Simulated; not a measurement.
Reactions of CH6FGeN, SMILES `[NH2][GeH2][CH2]F`.

Computed with an electronic-structure code on PBE0-D4/def2-TZVP structures; ΔE is electronic, products minus reactants. CCSD(T)/CBS adds triple-zeta CCSD(T) − MP2 to the extrapolated MP2 energy (def2 sets, frozen cores). This one scheme is used for every species. Functionals use def2-TZVPP. Triplets are unrestricted, without spin–orbit coupling. def2 core potentials past Kr. For Br, Ga, Ge, Zr outer-core shells are correlated without core-valence functions, which leaves a few kJ/mol of doubt a bond. Scalar relativity is left out up to krypton. One conformer a species, not always the lowest.

```json
{"reaction": "`[NH2][GeH2][CH2]F` + `CSS` → `CSSCF` + `[NH2][GeH3]`", "CCSD(T)/CBS(def2) (kJ/mol)": "1"}
{"reaction": "`[NH2][GeH2][CH2]F` + HBr → `F[CH2][GeH2][Br]` + NH₃", "CCSD(T)/CBS(def2) (kJ/mol)": "-84"}
{"reaction": "`[NH2][GeH2][CH2]F` + `C=C[Si](O)(Cl)Cl` → `C=[CH][GeH2][CH2]F` + `N[Si](O)(Cl)Cl`", "CCSD(T)/CBS(def2) (kJ/mol)": "?"}
{"reaction": "`[NH2][GeH2][CH2]F` + `O[SiH2]CBr` → `[NH2][GeH2][OH]` + `FC[SiH2]CBr`", "CCSD(T)/CBS(def2) (kJ/mol)": "52"}
{"reaction": "`[NH2][GeH2][CH2]F` → `[CH2]` (triplet) + `[NH2][GeH2][F]`", "CCSD(T)/CBS(def2) (kJ/mol)": "?"}
{"reaction": "`[NH2][GeH2][CH2]F` + `[F][Zr]([F])([F])[Br]` → `F[CH2][GeH2][Br]` + `[NH2][Zr]([F])([F])[F]`", "CCSD(T)/CBS(def2) (kJ/mol)": "?"}
{"reaction": "`[NH2][GeH2][CH2]F` + `[OH][GaH][GeH3]` → `F[CH2][GeH2][GeH3]` + `[NH2][GaH][OH]`", "CCSD(T)/CBS(def2) (kJ/mol)": "-38"}
{"reaction": "`[NH2][GeH2][CH2]F` → `C[NH][GeH2][F]`", "CCSD(T)/CBS(def2) (kJ/mol)": "-119"}
{"reaction": "`[NH2][GeH2][CH2]F` → `N[CH](F)[GeH3]`", "CCSD(T)/CBS(def2) (kJ/mol)": "35"}
{"reaction": "`[NH2][GeH2][CH2]F` + `CC(N)O` → `[NH2][GeH2][NH2]` + `CC(O)CF`", "CCSD(T)/CBS(def2) (kJ/mol)": "-68"}
```

**Question.** Fill in the missing values. (Best estimate.)

**Answer.** The program gave: `[NH2][GeH2][CH2]F` + `C=C[Si](O)(Cl)Cl` → `C=[CH][GeH2][CH2]F` + `N[Si](O)(Cl)Cl`: -44.2 kJ/mol; `[NH2][GeH2][CH2]F` → `[CH2]` (triplet) + `[NH2][GeH2][F]`: +276.0 kJ/mol; `[NH2][GeH2][CH2]F` + `[F][Zr]([F])([F])[Br]` → `F[CH2][GeH2][Br]` + `[NH2][Zr]([F])([F])[F]`: +12.9 kJ/mol.

Largest T1 diagnostic: 0.017, for `[NH2][Zr]([F])([F])[F]`.

Wall times of runs on species here (2 to 12 atoms): PBE0-D4/def2-TZVPP single point (25 runs), 0.46 to 12 s each on 2 to 4 threads, plus one NVIDIA H100 GPU for one of the runs; PBE0-D4/def2-TZVP relaxation (25 runs), 2.4 to 92 s each on 2 to 4 threads, plus one NVIDIA H100 GPU for 4 of the runs; CCSD(T)/def2-TZVPP single point (25 runs), 0.89 s to 5.8 min each on 2 to 4 threads, plus one NVIDIA H100 GPU for 5 of the runs; PBE0-D4/def2-TZVP vibrational analysis (19 runs), 1.9 s to 3.5 min each on 2 to 4 threads, plus one NVIDIA H100 GPU for one of the runs. They ran on various AMD EPYC, Arm Neoverse and Intel Xeon processors (where recorded). Some hosts and some GPUs were shared, and the program was a development build.
